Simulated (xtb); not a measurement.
CH₃Cl₃Sn (SMILES [CH3][Sn]([Cl])([Cl])[Cl]), singlet, from a rough starting geometry (GFN-xTB shapes and energies of metal compounds can be far from the true ones).

xtb was given this input:
```
$ xtb mol.xyz --gfn 2 --opt vtight --json

# file mol.xyz
8

C     -1.29632055    -0.18446590     0.08918608
Sn     0.87983278     0.09117451     0.00555191
Cl     1.89757467    -1.14831851    -1.68642674
Cl     1.45046363     2.30199681    -0.53563314
Cl     1.92227950    -0.36195328     1.93772384
H     -1.46612919    -1.20489505     0.46713331
H     -1.72750702     0.57204664     0.67764828
H     -1.71090623    -0.05617044    -0.96827386
```

Problem. Predict the HOMO-LUMO gap from GFN2-xTB run with xtb 6.7.1.

Solution. 3.05 eV

Problem. Predict the total energy at the end of the optimisation from GFN2-xTB.

Solution. -19.5298 Eh

Problem. Estimate the dipole moment that GFN2-xTB returns for this input.

Solution. 4.07 D
